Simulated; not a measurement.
Input:

Input:
```yaml
crystal:
  periodic: [false, false, false]
  atoms:
    - {symbol: Mo, position_ang: [-0.00000000, -0.00000000, -0.64926302]}
    - {symbol: O, position_ang: [0.00000000, 0.00000000, 2.44602981]}
    - {symbol: C, position_ang: [0.00000000, 0.00000000, 1.28346807]}
basis:
  gaussian:
    orbitals: def2-TZVPD
hamiltonian:
  xc: {name: wB97M-V}
total_charge: -1
magnetization: {spin_polarized: true, initial_magnetization: 3}
```

### Question
What final total energy does it print?

### Answer
-181.39091 Eh (wB97M-V/def2-TZVPD). The basis has 117 functions.

This state (charge -1, quartet) is run at the relaxed geometry of the species with charge 0 and multiplicity 5.

The determinant is spin-contaminated: <S^2> is 4.18 against 3.75 for a pure state.
